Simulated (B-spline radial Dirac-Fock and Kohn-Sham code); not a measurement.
Magnetic form factor of the 5f shell of Am⁶⁺

System: the Am⁶⁺ ion, configuration [Rn] 5f3.

Model: Dirac-Fock orbitals of the configuration average with a finite nucleus. Program: a radial B-spline solver. ⟨j_K⟩ is the integral of the 5f radial density with the spherical Bessel function j_K(4πsr), s = sin θ/λ.

Hund's rules give S = 3/2, L = 6, J = 9/2 for 5f3, so g = 0.727, and the dipole approximation is F = ⟨j0⟩ + C₂⟨j2⟩ with C₂ = (2 − g)/g = 1.750.

```
s (Å⁻¹)     ⟨j0⟩     ⟨j2⟩    ⟨j4⟩    ⟨j6⟩  F (dipole)  tabulated ⟨j0⟩
      0   1.0000   0.0000  0.0000  0.0000      1.0000          1.0003
   0.03   0.9908   0.0037  0.0000  0.0000      0.9972          0.9910
   0.04   0.9837   0.0065  0.0000  0.0000      0.9951          0.9839
   0.05   0.9747   0.0101  0.0000  0.0000      0.9923          0.9748
   0.07   0.9510   0.0194  0.0002  0.0000      0.9849          0.9509
   0.09   0.9204   0.0313  0.0004  0.0000      0.9751          0.9200
   0.11   0.8835   0.0454  0.0009  0.0000      0.9629          0.8829
   0.14   0.8182   0.0696  0.0023  0.0000      0.9400          0.8173
   0.18   0.7176   0.1050  0.0056  0.0002      0.9014          0.7167
   0.23   0.5810   0.1487  0.0130  0.0008      0.8413          0.5806
   0.29   0.4194   0.1917  0.0268  0.0024      0.7549          0.4199
   0.37   0.2352   0.2229  0.0513  0.0074      0.6252          0.2363
   0.47   0.0790   0.2182  0.0832  0.0187      0.4608          0.0788
   0.59  -0.0087   0.1709  0.1096  0.0373      0.2904         -0.0104
   0.75  -0.0251   0.0919  0.1145  0.0603      0.1358         -0.0246
   0.95   0.0037   0.0239  0.0869  0.0728      0.0455          0.0049
   1.21   0.0281  -0.0047  0.0408  0.0627      0.0198          0.0254
   1.54   0.0243   0.0015  0.0067  0.0345      0.0269               –
```

Radial moments of the shell: ⟨r²⟩ = 1.390, ⟨r⁴⟩ = 3.268, ⟨r⁶⟩ = 12.05 in powers of bohr. Tabulated ⟨j0⟩: the fit in Brown, International Tables for Crystallography C, 4.4.5, itself from free-ion calculations whose configuration may differ.
